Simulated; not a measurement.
Input:

Input:
```yaml
crystal:
  periodic: [false, false, false]
  atoms:
    - {symbol: C, position_ang: [-1.40547486, 0.30099854, 0.07374885]}
    - {symbol: S, position_ang: [0.21935365, -0.50422896, -0.16615706]}
    - {symbol: O, position_ang: [1.26866513, 0.60802811, 0.23096221]}
    - {symbol: H, position_ang: [-1.53048985, 0.62032050, 1.11720610]}
    - {symbol: H, position_ang: [-2.19873660, -0.41231802, -0.18333439]}
    - {symbol: H, position_ang: [-1.49690385, 1.18944476, -0.56554948]}
basis:
  gaussian:
    orbitals: def2-TZVPD
hamiltonian:
  xc: {name: BHLYP}
total_charge: -1
output: {forces: true}
```

Problem. Predict the final energy.

Solution. -513.31037 Eh (BHLYP/def2-TZVPD). The basis has 150 functions.
